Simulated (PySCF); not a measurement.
# Correlation energy of Mt⁹⁵⁺ (meitnerium, charge +95)

[Ne] 3s2 3p2, high-spin 3P determinant. Computed with PySCF 2.14 in an even-tempered Gaussian basis (16 s from 41 bohr⁻², ratio 2.5; 13 p from 53 bohr⁻², ratio 2.5; 4 d from 200 bohr⁻², ratio 2.7; 4 f from 290 bohr⁻², ratio 2.7), with the spin-free X2C one-electron Hamiltonian (Gaussian nucleus). Frozen: 1s2; 12 electrons correlated; the 18 highest virtual orbitals of each spin left out.

MP2 pair energies summed by pair of shells (mhartree):

| pair | energy | share (%) |
| --- | --- | --- |
| 2p-2p | -240.45 | 40.0 |
| 2s-2p | -79.20 | 13.2 |
| 2p-3s | -70.84 | 11.8 |
| 3s-3p | -70.09 | 11.7 |
| 2p-3p | -59.73 | 9.9 |
| 3s-3s | -31.44 | 5.2 |
| 2s-2s | -17.07 | 2.8 |
| 2s-3s | -11.95 | 2.0 |
| 3p-3p | -10.81 | 1.8 |
| 2s-3p | -9.86 | 1.6 |

Total MP2 correlation energy: -601.45 mhartree.

At this charge the one-electron X2C treatment keeps the bare 1/r₁₂, with no two-electron picture change or Breit term. The effect here is smaller than on the frozen 1s shell; and a scalar Hamiltonian misses the large spin-orbit splitting of the p shells, which matters for ns² → np² pairs.

Spin-orbit coupling is strong in this species, so the high-spin LS determinant is a model state.
